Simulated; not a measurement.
The numbers below are computed, except where a source is named.
Problem. All-electron atom: Rn4+ in [Xe] 4f14 5d10 6s1 6p2 7p1 (not the ground configuration). Code: a radial shooting solver on a logarithmic mesh with Libxc functionals. Model: scalar-relativistic Kohn-Sham, LDA (Slater exchange, VWN5 correlation), spin-polarised, spherical densities, point nucleus; open shells are filled with parallel spins first (spin-orbit coupling, left out, can overturn this in heavy ions). Some entries of the table are withheld. Estimate them.

orbital  occ.  eigenvalue (eV)  <r^2> (bohr^2)  <1/r> (bohr^-1)
1s up       1        -98629.28       0.0003151            109.4
1s down     1        -98629.13       0.0003151            109.4
2s up       1        -18003.28        0.004752            25.73
2s down     1        -18003.20        0.004752            25.73
2p up       3        -15273.29        0.004121            22.17
2p down     3        -15273.20        0.004121            22.17
3s up       1        -4453.708         0.03049            9.518
3s down     1        -4453.623         0.03049            9.518
3p up       3        -3682.210         0.03199            8.502
3p down     3        -3682.121         0.03199            8.502
3d up       5        -2943.565         0.02653            7.948
3d down     5        -2943.482         0.02653            7.948
4s up       1        -1099.963          0.1436            4.126
4s down     1        -1099.832          0.1436            4.126
4p up       3        -847.4056          0.1656            3.679
4p down     3        -847.2628          0.1656            3.679
4d up       5        -570.3963          0.1834            3.317
4d down     5        -570.2396          0.1833            3.318
4f up       7        -268.2535          0.1962            2.952
4f down     7        -268.0872          0.1960            2.952
5s up       1        -252.6899          0.6587            1.798
5s down     1        -252.3433          0.6578            1.798
5p up       3        -178.5467          0.8482            1.549
5p down     3        -178.1094          0.8442            1.552
5d up       5         -96.6237           1.289              (1)
5d down     5         -95.7641           1.266              (2)
6s up       1         -68.6851           3.259           0.7591
6s down     0         -66.0006           3.228           0.7666
6p up       2              (3)           4.565              (4)
6p down     0              (5)           4.605              (6)
7p up       1         -23.2740           17.47           0.3251
7p down     0         -21.7949           18.48           0.3162

Solution. 
(1) 5d up <1/r> (bohr^-1): 1.234
(2) 5d down <1/r> (bohr^-1): 1.244
(3) 6p up eigenvalue (eV): -50.6581
(4) 6p up <1/r> (bohr^-1): 0.6344
(5) 6p down eigenvalue (eV): -47.7669
(6) 6p down <1/r> (bohr^-1): 0.6337

Cost: the calculation behind this took 0.32 s on one thread of Arm Neoverse V2. The host was shared with other jobs.
